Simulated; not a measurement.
Reactions of CH3AlClFS (`C[S][Al]([F])[Cl]`).

Gas-phase electronic energies from the program, PBE0-D4/def2-TZVP geometries. CCSD(T)/CBS is the MP2 limit (def2-TZVPP, def2-QZVPP) plus CCSD(T) − MP2 in def2-TZVPP, frozen cores. This one scheme is used for every species, atoms too. Double bonds are as drawn, so ΔE can hold a change between cis and trans. Functionals use def2-TZVPP. Open shells (•) are unrestricted, without spin–orbit coupling. Spin–orbit coupling would lower the free atoms: a little for Al, C, Cl, F, S. Elements past krypton have def2 core potentials. For Sc, Sn, W outer-core shells are correlated without core-valence functions, so the limit isn't a true one: a few kJ/mol of doubt a bond, and 10 to 20 or more in all where bonds break to atoms. Scalar relativity is left out up to krypton. One conformer a species, not always the lowest.

```json
{"reaction": "`C[S][Al]([F])[Cl]` + `F/C=C(\\F)C(F)F` → `C[S][AlH][Cl]` + `F/C=C(\\F)C(F)(F)F`", "PBE0-D4 (eV)": "2.06", "CCSD/CBS(def2) (eV)": "2.27", "MP2/CBS(def2) (eV)": "2.34", "PBE-D4 (eV)": "2.04", "CCSD(T)/CBS(def2) (eV)": "2.25"}
{"reaction": "`C[S][Al]([F])[Cl]` → Al• + C• + Cl• + F• + 3 H• + S•", "PBE0-D4 (eV)": "30.45", "CCSD/CBS(def2) (eV)": "30.15", "MP2/CBS(def2) (eV)": "31.52", "PBE-D4 (eV)": "30.92", "CCSD(T)/CBS(def2) (eV)": "30.65"}
{"reaction": "`C[S][Al]([F])[Cl]` + `O=C=[N][SnH3]` → `O=C=[N][Al]([F])[Cl]` + `C[S][SnH3]`", "PBE0-D4 (eV)": "-0.42", "CCSD/CBS(def2) (eV)": "-0.43", "MP2/CBS(def2) (eV)": "-0.43", "PBE-D4 (eV)": "-0.40", "CCSD(T)/CBS(def2) (eV)": "-0.41"}
{"reaction": "`C[S][Al]([F])[Cl]` + H₂ → `C[S][AlH][F]` + HCl", "PBE0-D4 (eV)": "1.42", "CCSD/CBS(def2) (eV)": "1.43", "MP2/CBS(def2) (eV)": "1.55", "PBE-D4 (eV)": "1.41", "CCSD(T)/CBS(def2) (eV)": "1.46"}
{"reaction": "`C[S][Al]([F])[Cl]` + SiH₄ → `C[S][Al]([F])[SiH3]` + HCl", "PBE0-D4 (eV)": "1.44", "CCSD/CBS(def2) (eV)": "1.59", "MP2/CBS(def2) (eV)": "1.68", "PBE-D4 (eV)": "1.36", "CCSD(T)/CBS(def2) (eV)": "1.57"}
{"reaction": "`C[S][Al]([F])[Cl]` + NH₃ → `[NH2][Al]([F])[Cl]` + CH₃SH", "PBE0-D4 (eV)": "0.18", "CCSD/CBS(def2) (eV)": "0.10", "MP2/CBS(def2) (eV)": "0.15", "PBE-D4 (eV)": "0.20", "CCSD(T)/CBS(def2) (eV)": "0.13"}
{"reaction": "`C[S][Al]([F])[Cl]` + `[OH][W]([F])(=[S])=[S]` → `C[O][W]([F])(=[S])=[S]` + `[F][Al]([SH])[Cl]`", "PBE0-D4 (eV)": "0.21", "CCSD/CBS(def2) (eV)": "0.21", "MP2/CBS(def2) (eV)": "0.23", "PBE-D4 (eV)": "0.21", "CCSD(T)/CBS(def2) (eV)": "0.21"}
{"reaction": "`C[S][Al]([F])[Cl]` + `N=C=O` → `O=C=[N][Al]([F])[Cl]` + CH₃SH", "PBE0-D4 (eV)": "-0.26", "CCSD/CBS(def2) (eV)": "-0.37", "MP2/CBS(def2) (eV)": "-0.32", "PBE-D4 (eV)": "-0.19", "CCSD(T)/CBS(def2) (eV)": "-0.32"}
{"reaction": "`C[S][Al]([F])[Cl]` + H₂O → `[OH][Al]([F])[Cl]` + CH₃SH", "PBE0-D4 (eV)": "-0.20", "CCSD/CBS(def2) (eV)": "-0.29", "MP2/CBS(def2) (eV)": "-0.25", "PBE-D4 (eV)": "-0.19", "CCSD(T)/CBS(def2) (eV)": "-0.26"}
{"reaction": "`C[S][Al]([F])[Cl]` + `[CH3][Sc]([F])[Cl]` → `C[S][Al]([CH3])[Cl]` + `[F][Sc]([F])[Cl]`", "PBE0-D4 (eV)": "-0.83", "CCSD/CBS(def2) (eV)": "-0.63", "MP2/CBS(def2) (eV)": "-0.69", "PBE-D4 (eV)": "-0.89", "CCSD(T)/CBS(def2) (eV)": "-0.67"}
```

Largest T1 diagnostic: 0.022, for `[OH][W]([F])(=[S])=[S]`.

Wall-clock times of runs on species here (2 to 11 atoms): PBE-D4/def2-TZVPP single point (24 runs), 0.1 to 6 s each on 2 to 8 threads; PBE0-D4/def2-TZVPP single point (24 runs), 0.05 to 15 s each on 2 to 8 threads; CCSD(T)/def2-QZVPP single point (9 runs), 0.15 to 28 s each on 2 to 4 threads, plus one NVIDIA H100 GPU for 2 of the runs; PBE0-D4/def2-TZVP relaxation (24 runs), 0.15 s to 4.9 min each on 2 to 8 threads; CCSD(T)/def2-TZVPP single point (24 runs), 0.1 s to 5.9 min each on 2 to 8 threads, plus one NVIDIA H100 GPU for 2 of the runs; PBE0-D4/def2-TZVP vibrational analysis (23 runs), 0.15 s to 2.9 min each on 2 to 8 threads. They ran on various AMD EPYC, Arm Neoverse and Intel Xeon processors (where recorded). Some hosts and some GPUs were shared, so the times are rough. The program was a development build.
